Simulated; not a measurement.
Two members of one family (Series SnHMe2X), computed with an electronic-structure code in the gas phase; def2 core potentials for Sn, no spin–orbit coupling. The two geometries come from different levels. Binding counts from free atoms in the multiplicity of their measured ground term, without zero-point energy. A dash marks a value that wasn't run or was left out as unsound. The structures are stationary points that may keep the symmetry of their start.

First: SnHMe2(SiH3) (singlet, charge 0, PBE-D4/def2-SVP geometry).

```xyz
14

Sn    0.510    0.258    0.254
H     2.072    0.678    0.893
C     0.005    1.661   -1.333
H     0.003    2.693   -0.930
H    -1.001    1.430   -1.732
H     0.743    1.595   -2.154
C    -0.962    0.438    1.850
H    -0.718   -0.254    2.678
H    -1.969    0.193    1.460
H    -0.967    1.476    2.235
Si    0.566   -2.164   -0.661
H     1.649   -2.331   -1.697
H    -0.750   -2.515   -1.307
H     0.819   -3.159    0.443
```

```tsv
level	HOMO (eV)	LUMO (eV)	gap (eV)	vertical triplet (eV)	binding per atom (eV)
PBE-D4/def2-SVP	-6.41	-0.38	6.03	–	3.33
BLYP-D4/def2-TZVP	-6.31	-0.57	5.73	–	3.30
r2SCAN-D4/def2-TZVP	-6.69	-0.39	6.30	5.51	3.33
PBE0-D4/def2-TZVP	-7.49	0.06	7.55	5.64	3.32
PBE0-D4/def2-TZVPD	-7.50	-0.13	7.37	–	3.32
```

Second: SnHMe2Et (singlet, charge 0, r2SCAN-D4/def2-SVP geometry).

```
atom   x (Å)   y (Å)   z (Å)
 Sn1  -0.590  -0.331   0.422
  H2  -2.165  -0.786  -0.121
  C3   0.750  -2.015   0.204
  H4   0.395  -2.868   0.801
  H5   1.760  -1.741   0.548
  H6   0.811  -2.328  -0.849
  C7  -0.686   0.253   2.501
  H8  -1.367   1.107   2.631
  H9   0.313   0.542   2.857
 H10  -1.050  -0.583   3.117
 C11   0.138   1.320  -0.793
 C12   0.256   0.977  -2.278
 H13   1.115   1.621  -0.378
 H14  -0.544   2.174  -0.637
 H15   0.632   1.832  -2.866
 H16   0.949   0.137  -2.450
 H17  -0.717   0.690  -2.710
```

Estimate the same table for the second.


```json
{"level": "PBE-D4/def2-SVP", "HOMO (eV)": "-6.13", "LUMO (eV)": "0.35", "gap (eV)": "6.48", "vertical triplet (eV)": "–", "binding per atom (eV)": "3.75"}
{"level": "BLYP-D4/def2-TZVP", "HOMO (eV)": "-6.07", "LUMO (eV)": "-0.13", "gap (eV)": "5.95", "vertical triplet (eV)": "–", "binding per atom (eV)": "3.67"}
{"level": "r2SCAN-D4/def2-TZVP", "HOMO (eV)": "-6.41", "LUMO (eV)": "0.40", "gap (eV)": "6.81", "vertical triplet (eV)": "6.13", "binding per atom (eV)": "3.70"}
{"level": "PBE0-D4/def2-TZVP", "HOMO (eV)": "-7.34", "LUMO (eV)": "0.69", "gap (eV)": "8.03", "vertical triplet (eV)": "6.29", "binding per atom (eV)": "3.71"}
{"level": "PBE0-D4/def2-TZVPD", "HOMO (eV)": "-7.35", "LUMO (eV)": "0.07", "gap (eV)": "7.42", "vertical triplet (eV)": "–", "binding per atom (eV)": "3.71"}
```

Wall time of the runs: PBE-D4/def2-SVP single point (2 runs, 14 to 17 atoms), 1.4 to 2.2 s each on 2 threads; BLYP-D4/def2-TZVP single point (3 runs, 14 to 17 atoms), 2.7 to 7 s each on 2 threads; PBE0-D4/def2-TZVPD single point (4 runs, 14 to 17 atoms), 4.7 to 34 s each on 2 threads, plus one NVIDIA H100 GPU for 2 of the runs; PBE-D4/def2-SVP relaxation (14 atoms), 9.5 s on 2 threads; r2SCAN-D4/def2-TZVP single point (4 runs, 14 to 17 atoms), 5.5 to 27 s each on 2 threads; PBE0-D4/def2-TZVP single point (6 runs, 14 to 17 atoms), 5.5 to 26 s each on 2 threads; r2SCAN-D4/def2-SVP relaxation (17 atoms), 64 s on 2 threads. They ran on 2 threads of AMD EPYC 7R13, plus one NVIDIA H100 GPU for 2 of the runs. This isn't a like-for-like benchmark. The hosts and some GPUs were shared with other jobs. The program was a development build.
